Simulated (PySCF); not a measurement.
## Computed vibrations of [Tm(CN)3]−

[Tm(CN)3]− (singlet in the valence; each metal's 4f electrons, 13 of them, lie in its core potential, out of spins and levels). PySCF 2.14.0, RKS PBE0, Tm lcecp-0-SVP with ECP59, C def2-SVP, N def2-SVP; non-relativistic Hamiltonian with scalar-relativistic core potentials where named; density fitting; no spin-orbit coupling. Central differences of gradients.

```xyz
7

Tm    0.0000    0.0000    0.0000
C     2.5534    0.0000    0.0000
N     3.7224    0.0000    0.0000
C    -1.2767    2.2113    0.0000
N    -1.8612    3.2237    0.0000
C    -1.2767   -2.2113    0.0000
N    -1.8612   -3.2237    0.0000
```

Run from Python with OMP_NUM_THREADS=2. Where DIIS fails, smearing, a level shift and second-order steps follow.
It took 50 s on 2 threads of Arm Neoverse V1, with other jobs on the host.

Task: What are the harmonic wavenumbers and infrared intensities?

Result: Modes are labelled in D3h; negative numbers are unstable modes, those under 60 cm⁻¹ near the noise; a finer grid moves soft modes by up to 10 cm⁻¹.
```tsv
cm⁻¹	km/mol	symmetry
41	45.4	a2''
44	14.5	e'
44	14.5	e'
123	0.0	e''
123	0.0	e''
134	0.0	a2'
140	29.8	a2''
174	3.3	e'
174	3.3	e'
257	0.0	a1'
268	99.1	e'
268	99.1	e'
2263	0.0	a1'
2263	5.0	e'
2263	5.0	e'
```

Task: Is this a minimum?

Result: Yes, within the noise of the softest modes. Ideal gas at 298.15 K and 1 bar: S = 448.7 J/(mol K), Cp = 127.8 J/(mol K), H − H(0 K) = 30.6 kJ/mol (rigid rotor, harmonic modes, spin degeneracy alone, that of the 4f electrons in the core included; the modes under 60 cm⁻¹ make these uncertain).

An lcecp potential fixes the number of 4f electrons, so in runs with it no electron can move into or out of that shell.
